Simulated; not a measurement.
Coupled-cluster diagnostics for C3H9F3GaP (relaxed from a model of Ga(PF3)Me3, whose bonding it doesn't keep).

Geometry of the singlet (PBE-D4/def2-SVP):

```
atom    x (Å)    y (Å)    z (Å)
 Ga1  -0.0615  -0.7566   0.0742
  P2  -0.2903   2.8299  -0.3952
  F3   0.1991   1.4471  -1.1469
  F4   0.7309   2.7375   0.8547
  F5   0.5756   3.8395  -1.3081
  C6  -1.4470   0.0774   1.2514
  H7  -1.8491  -0.7065   1.9300
  H8  -2.3134   0.4753   0.6833
  H9  -1.0400   0.8796   1.9006
 C10   1.8240  -0.7709   0.6997
 H11   1.9259  -1.4352   1.5844
 H12   2.1293   0.2461   1.0203
 H13   2.5304  -1.1265  -0.0762
 C14  -0.6436  -1.7686  -1.5326
 H15   0.1132  -1.7187  -2.3415
 H16  -1.6143  -1.4081  -1.9281
 H17  -0.7692  -2.8413  -1.2700
```

Correlated methods freeze 20 core orbitals; core or outer-core shells of Ga are correlated, in sets that lack core-valence functions. In the singlet geometry the species has come apart into loosely held pieces.

Q: Estimate the CCSD(T) correlation energy, the shares of MP2 and (T), T1 and the reference's ⟨S²⟩ for: charge 0, singlet, own geometry in def2-SVP; and the rough time on 4 threads of Intel Xeon on a shared host.

A: 
```
                          state     basis  correlation (eV)  MP2 share (%)  (T) share (%)     T1  ⟨S²⟩ (pure)  wall time
charge 0, singlet, own geometry  def2-SVP           -38.847           93.8            2.5  0.012  0.00 (0.00)    3.6 min
```
Customary marks for T1 are 0.02 (closed shells), 0.045 (open shells) and about 0.05 (3d metals). T1 stays under 0.02 throughout.
